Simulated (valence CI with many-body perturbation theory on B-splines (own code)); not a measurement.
**Energy levels of Bh²⁺**

Calculated by relativistic CI+MBPT: five valence electrons over a frozen Dirac-Fock core [Rn] 5f14, a basis of 7 s, 7 p, 8 d, 6 f, 4 g, 1 h functions for each j, with the one-electron correlation potential Σ1, the two-electron term Σ2, the three-electron term Σ3, Breit, model QED; selected CI, second order for the rest, scaled by the run's own slope (own B-spline code, finite nucleus).

No measured levels were compared; by estimate terms of the open shell hold to 2 to 4 % of their energy, and close levels can change places; different configurations can be misplaced against each other by 1,000 to 8,000 cm⁻¹. Among the levels kept, up to 2400 cm⁻¹ of a level comes from second order outside the variational space, and about a tenth of that is noise between levels of different J, which matters for small intervals.

Levels 136 to 180 of 206, with energies above the lowest level, (6d3/2^4 7s) J=1/2. "Leading %" is the weight of the configuration and term that name the level; weights of strongly mixed levels are sums over their largest components and can fall short. In the jj column 3d3/2^4 stands for four electrons in 3d with j = 3/2. Lifetimes count E1, E2, E3, M1 and M2 decay at the calculated energies, and are blank where another channel may lead or the interval is too uncertain; long ones can be off by a factor of two.

```tsv
No.	Configuration	Term	J	E (cm⁻¹)	Leading %	g	Leading jj	Lifetime
136	6d4 7p	6F°	7/2	74711	23	1.162	6d3/2^2 6d5/2^2 7p1/2 (34 %)	3.36 ns
137	6d4 7p	4D°	3/2	76216	18	1.193	6d3/2^2 6d5/2^2 7p1/2 (30 %)	2.18 ns
138	6d4 7p	6P°	7/2	76473	7	1.163	6d3/2^2 6d5/2^2 7p1/2 (37 %)	3.30 ns
139	6d3 7s 7p	6D°	9/2	76986	21	1.143	6d3/2^2 6d5/2 7s 7p1/2 (29 %)	2.13 ns
140	6d3 7s 7p	4G°	5/2	77472	13	1.156	6d3/2^2 6d5/2^2 7p1/2 (29 %)	3.33 ns
141	6d3 7s 7p	6F°	5/2	78049	9	1.192	6d3/2^2 6d5/2 7s 7p1/2 (32 %)	1.55 ns
142	6d3 7s 7p	4H°	9/2	78539	11	1.081	6d3/2^2 6d5/2^2 7p1/2 (39 %)	4.42 ns
143	6d3 7s 7p	6D°	7/2	78600	10	1.224	6d3/2^2 6d5/2 7s 7p1/2 (28 %)	3.24 ns
144	6d5	2G	9/2	78899	69	1.111	6d3/2 6d5/2^4 (49 %)	419 μs
145	6d3 7s 7p	6D°	3/2	79150	11	1.377	6d3/2 6d5/2^2 7s 7p1/2 (27 %)	3.48 ns
146	6d3 7s 7p	6D°	1/2	79157	38	2.072	6d3/2^3 7s 7p3/2 (65 %)	1.19 ns
147	6d3 7s 7p	6D°	5/2	79365	11	1.319	6d3/2 6d5/2^2 7s 7p1/2 (31 %)	3.01 ns
148	6d4 7s	2F	5/2	79587	25	1.000	6d3/2^2 6d5/2^3 (25 %)	56.2 μs
149	6d2 7s2 7p	4G°	7/2	80143	10	1.092	6d3/2 6d5/2^2 7s 7p1/2 (31 %)	2.95 ns
150	6d4 7s	2F	7/2	80178	51	1.091	6d5/2^4 7s (43 %)	815 μs
151	6d3 7s 7p	6P°	3/2	80193	18	1.369	6d3/2^2 6d5/2 7s 7p1/2 (28 %)	3.43 ns
152	6d4 7p	2P°	1/2	80203	16	0.879	6d3/2^2 6d5/2 7s 7p1/2 (21 %)	6.35 ns
153	6d2 7s2 7p	4F°	5/2	80506	16	1.169	6d3/2 6d5/2 7s^2 7p1/2 (30 %)	3.01 ns
154	6d3 7s 7p	6D°	7/2	80792	10	1.214	6d3/2^2 6d5/2^2 7p1/2 (20 %)	2.95 ns
155	6d2 7s2 7p	4D°	1/2	80924	19	0.767	6d3/2^2 6d5/2^2 7p1/2 (23 %)	1.68 ns
156	6d3 7s 7p	4I°	11/2	81124	21	1.074	6d3/2^2 6d5/2^2 7p1/2 (41 %)	4.86 ns
157	6d3 7s 7p	4H°	9/2	81446	14	1.134	6d3/2^2 6d5/2^2 7p1/2 (41 %)	2.74 ns
158	6d3 7s 7p	6D°	3/2	81649	24	1.492	6d3/2^3 7s 7p3/2 (44 %)	647 ps
159	6d4 7s	2D	3/2	82588	44	0.844	6d3/2^2 6d5/2^2 7s (24 %)	65.3 μs
160	6d3 7s 7p	6D°	3/2	82809	10	1.462	6d3/2^4 7p3/2 (33 %)	667 ps
161	6d3 7s 7p	4G°	5/2	83114	17	1.102	6d3/2^2 6d5/2 7s 7p1/2 (26 %)	1.94 ns
162	6d3 7s 7p	6D°	3/2	83324	16	1.457	6d3/2^2 6d5/2 7s 7p1/2 (23 %)	1.45 ns
163	6d5	2D	5/2	83568	32	1.101	6d3/2 6d5/2^4 (32 %)	82.2 μs
164	6d4 7p	4F°	7/2	84322	6	1.143	6d3/2^2 6d5/2 7s 7p1/2 (27 %)	2.05 ns
165	6d3 7s 7p	6D°	5/2	84553	30	1.371	6d3/2^3 7s 7p3/2 (40 %)	980 ps
166	6d5	2G	7/2	84637	34	1.032	6d3/2 6d5/2^4 (60 %)	74.6 μs
167	6d4 7p	2I°	13/2	84751	17	1.102	6d3/2^2 6d5/2^2 7p1/2 (64 %)	4.26 ns
168	6d3 7s 7p	4H°	7/2	84850	11	1.166	6d3/2 6d5/2^2 7s 7p1/2 (33 %)	2.32 ns
169	6d4 7p	2F°	5/2	84976	10	1.100	6d3/2^2 6d5/2^2 7p1/2 (25 %)	1.73 ns
170	6d3 7s 7p	4F°	3/2	85425	22	0.928	6d3/2 6d5/2^2 7s 7p1/2 (46 %)	2.47 ns
171	6d4 7p	4H°	9/2	86033	10	1.164	6d3/2^2 6d5/2^2 7p1/2 (50 %)	2.74 ns
172	6d3 7s 7p	6F°	7/2	86130	16	1.302	6d3/2^3 7s 7p3/2 (38 %)	1.05 ns
173	6d3 7s 7p	4D°	1/2	86322	26	0.927	6d3/2^3 7s 7p3/2 (22 %)	1.41 ns
174	6d4 7s	2D	3/2	86469	45	0.950	6d3/2 6d5/2^3 7s (34 %)	15.6 μs
175	6d4 7p	4I°	11/2	86879	19	1.145	6d3/2^2 6d5/2^2 7p1/2 (52 %)	3.25 ns
176	6d3 7s 7p	4H°	9/2	87046	10	1.144	6d3/2 6d5/2^2 7s 7p1/2 (32 %)	2.33 ns
177	6d4 7p	4H°	7/2	87459	28	0.962	6d3/2^2 6d5/2^2 7p1/2 (47 %)	2.09 ns
178	6d4 7p	6D°	5/2	87528	9	1.298	6d3/2 6d5/2^2 7s 7p1/2 (21 %)	1.53 ns
179	6d4 7s	2D	5/2	87880	39	1.191	6d3/2 6d5/2^3 7s (26 %)	31.8 μs
180	6d3 7s 7p	6G°	9/2	87906	17	1.136	6d3/2 6d5/2 7s^2 7p1/2 (19 %)	3.90 ns
```

Where two levels of one J and parity lie close, their mixing, g and order are uncertain.

Timing: the run behind this took 13 min on one thread of Intel Xeon at 2.3 GHz. The host was shared with other jobs, which can slow a run.
